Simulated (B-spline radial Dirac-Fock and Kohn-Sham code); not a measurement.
Scattering functions of Th⁶²⁺

System: the Th⁶²⁺ ion, [Ar] 3d10.

Method: Dirac-Fock densities. Computed with a radial atomic solver. f₀ is the Fourier transform of the spherical electron density, S the Waller-Hartree incoherent function, and s = sin θ/λ. The electron scattering factor follows from the Mott-Bethe formula f_e = 0.023934 Å⁻¹·(Z − f₀)/s².

```csv
s (Å⁻¹),f₀,S,f_e (Å)
0,28.000,0.000,–
0.05,27.992,0.007,593.644
0.1,27.966,0.028,148.472
0.15,27.924,0.064,66.032
0.2,27.865,0.113,37.178
0.25,27.790,0.176,23.823
0.3,27.698,0.253,16.568
0.35,27.590,0.343,12.194
0.4,27.466,0.447,9.354
0.45,27.326,0.563,7.408
0.5,27.171,0.691,6.015
0.6,26.817,0.984,4.201
0.7,26.407,1.322,3.106
0.8,25.943,1.700,2.396
0.9,25.432,2.116,1.908
1,24.876,2.563,1.559
1.1,24.282,3.039,1.300
1.2,23.653,3.537,1.103
1.4,22.313,4.587,0.827
1.6,20.897,5.679,0.646
1.8,19.446,6.783,0.521
2,17.995,7.875,0.431
2.5,14.565,10.444,0.289
3,11.668,12.690,0.208
3.5,9.432,14.599,0.157
4,7.822,16.219,0.123
5,5.957,18.794,0.080
6,5.016,20.727,0.057
```

f₀ starts at the number of electrons, 28, and has fallen to half at s ≈ 2.60 Å⁻¹. The sum of ⟨r²⟩ over the electrons is 0.4589 bohr². For an ion f_e diverges as s goes to zero, because of the net charge.
